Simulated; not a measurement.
Results of a calculation; reference values are marked as such.
The nitrogen ion N2+, configuration [He] 2s2 2p(up 0.625, down 0.375) (fractional occupations, a model configuration).

Code: a radial shooting solver on a logarithmic mesh with Libxc functionals. Model: scalar-relativistic Kohn-Sham, PBE, spin-polarised, spherical densities, finite nucleus; Fermi nuclear charge, rms radius 2.5582 fm.

Energy parts (eV):
| part | energy |
|---|---|
| total | -1439.334 |
| kinetic | 1437.802 |
| electron-nucleus | -3220.769 |
| Hartree | 499.126 |
| exchange-correlation | -155.494 |

Orbitals (lengths in bohr, moments of r in powers of bohr; <r^-3> diverges for s and p1/2; r(90%) holds 90 % of the orbital's charge):
| orbital | occ. | eigenvalue (eV) | <r^-3> | <r^2> | r(90%) |
|---|---|---|---|---|---|
| 1s up | 1 | -423.9586 | - | 0.07119 | 0.411 |
| 1s down | 1 | -423.7530 | - | 0.07112 | 0.411 |
| 2s up | 1 | -49.4394 | - | 1.618 | 1.82 |
| 2s down | 1 | -48.8596 | - | 1.630 | 1.83 |
| 2p up | 0.625 | -37.7934 | 4.731 | 1.595 | 1.88 |
| 2p down | 0.375 | -37.2102 | 4.699 | 1.614 | 1.89 |

The highest occupied level is 2p down at -37.210 eV. Summed over all electrons, <r^2> = 4.993 bohr^2, which gives a Langevin (diamagnetic) susceptibility term of -3.95 x 10^-6 cm^3/mol. The spin density at the nucleus is -0.00701 e/bohr^3 (1s -0.05947, 2s 0.05246). The electron density at the nucleus is 214.8 e/bohr^3 (large components only). The density falls to 0.001 e/bohr^3 at r = 2.69 bohr.

Time and hardware: the calculation behind this took 0.12 s of wall time on one thread (processor not recorded).
